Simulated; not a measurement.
Reactions of BClH₄SeSi, SMILES `[SiH3][Se]BCl`.

Calculated with an electronic-structure code (gas phase, PBE0-D4/def2-TZVP geometries, no zero-point term in ΔE). CCSD(T)/CBS adds triple-zeta CCSD(T) − MP2 to the extrapolated MP2 energy (def2 sets, frozen cores). This one scheme is used for every species. Elements past krypton have def2 core potentials. For Se, Sn outer-core shells are correlated without core-valence functions, which leaves a few kJ/mol of doubt a bond. Scalar relativity is left out up to krypton. Each species was taken in one conformer, which may not be the lowest.

| reaction | CCSD/CBS(def2) (eV) |
| --- | --- |
| `[SiH3][Se]BCl` + `[NH2][Sn][OH]` → `[NH2][Sn][O][SiH3]` + `ClB[SeH]` | -0.57 |
| `[SiH3][Se]BCl` + NH₃ → `NB[Se][SiH3]` + HCl | -0.34 |
| `[SiH3][Se]BCl` + `C=C[SiH2]O` → `O[SiH2][Se][SiH3]` + `C=CBCl` | -0.29 |
| `[SiH3][Se]BCl` → `B[Se][SiH2]Cl` | -0.15 |
| `[SiH3][Se]BCl` + `C[SeH]` → `C[Se][Se][SiH3]` + `BCl` | 0.59 |
| `[SiH3][Se]BCl` + H₂ → `[SiH3][SeH]` + `BCl` | 0.53 |
| `[SiH3][Se]BCl` + H₂ → `ClB[SeH]` + SiH₄ | 0.35 |
| `[SiH3][Se]BCl` + `C[SiH]1CS1` → `[SiH3][SiH]1CS1` + `C[Se]BCl` | 1.05 |
| `[SiH3][Se]BCl` + `[F][AlH][SH]` → `[F][AlH][S][SiH3]` + `ClB[SeH]` | -0.02 |
| `[SiH3][Se]BCl` + `BC=C` → `B/C=C/[Se][SiH3]` + `BCl` | 1.09 |

Give the CCSD(T)/CBS values in the same order. (An estimate is asked.)

The calculation gave: -0.54, -0.33, -0.28, -0.14, 0.59, 0.61, 0.40, 1.03, -0.02, 1.08 eV.

Largest T1 diagnostic: 0.017, for `[NH2][Sn][OH]`.

Wall-clock times of runs on species here (2 to 12 atoms): PBE0-D4/def2-TZVP relaxation (23 runs), 0.15 to 99 s each; PBE0-D4/def2-TZVP vibrational analysis (19 runs), 0.15 s to 4 min each. They ran on 2 to 4 threads of various AMD EPYC, Arm Neoverse and Intel Xeon processors (where recorded). Some hosts were shared, so the times are rough. The program was a development build.
